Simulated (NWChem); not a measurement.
```json
[
 {"": "A", "SMILES": "[F][Al]([Br])[Br]", "formula": "AlBr2F", "geometry optimised at": "PBE0/def2-SVP"},
 {"": "B", "SMILES": "[OH][Mg][Br]", "formula": "MgHOBr", "geometry optimised at": "PBE0/def2-SVP"},
 {"": "C", "SMILES": "[Ca]([SH])[OH]", "formula": "CaH2SO", "geometry optimised at": "PBE0/def2-SVP"},
 {"": "D", "SMILES": "C(B(F)Cl)(F)(F)F", "formula": "CBClF4", "geometry optimised at": "B3LYP/6-31G* (spherical d)"}
]
```

Q: Rank by dipole moment, lowest first, as NWChem gives it at PBE0/def2-TZVP. Flexible species stand in one conformer each, which need not be the lowest.

A: A (0.74 D), D (1.20 D), B (2.04 D), C (3.98 D)
